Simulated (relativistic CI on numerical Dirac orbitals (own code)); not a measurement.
# Slater and spin-orbit integrals, Es⁴⁸⁺

Calculated at this level of theory: Dirac-Coulomb-Breit CI, separate exchange-only KLI orbitals for each configuration, model QED, unscaled Slater integrals (own radial code, finite nucleus).

Slater integrals F^k, G^k are unscaled and averaged over j, outside the closed core [Ar] 3d10 4p6 4d10; ζ comes from projecting the Hamiltonian with its Breit term on Σ l·s of the shell.

- 4s²4f⁵: F^2(4f,4f) = 388380, F^4(4f,4f) = 254680, F^6(4f,4f) = 186760, ζ(4f) = 49719 cm⁻¹; <r>(4f) = 0.2738, <r^2>(4f) = 0.08517 (bohr units).
- 4s²4f⁴5s: F^2(4f,4f) = 390800, F^4(4f,4f) = 256360, F^6(4f,4f) = 188020, ζ(4f) = 50438, G^3(4f,5s) = 51132 cm⁻¹; <r>(4f) = 0.2724, <r^2>(4f) = 0.08424, <r>(5s) = 0.4865, <r^2>(5s) = 0.2645 (bohr units).
- 4s²4f⁴5p: F^2(4f,4f) = 390980, F^4(4f,4f) = 256500, F^6(4f,4f) = 188130, ζ(4f) = 50511, F^2(4f,5p) = 158230, G^2(4f,5p) = 44468, G^4(4f,5p) = 43375, ζ(5p) = 827020 cm⁻¹; <r>(4f) = 0.2723, <r^2>(4f) = 0.08418, <r>(5p) = 0.5175, <r^2>(5p) = 0.3008 (bohr units).

Averages of the first 8 configurations, taken without configuration mixing, which lowers the lowest level and can move excited configurations by several eV; other configurations of the list can lie among them:

```
Configuration  Parity  States  Average energy above the lowest level (eV)
       4s²4f⁵     odd    2002                                        72.6
     4s²4f⁴5s    even    2002                                       535.0
     4s²4f⁴5p     odd    6006                                       724.8
    4s²4f³5s²     odd     364                                      1014.4
        4s4f⁶    even    6006                                      1406.9
   4s²4f³5s5p    even    4368                                      1199.9
    4s²4f³5p²     odd    5460                                      1394.3
     4s²4f⁴6s    even    2002                                      1293.1
```

Cost: the calculation behind this took 0.99 s of wall time on one thread (processor not recorded).
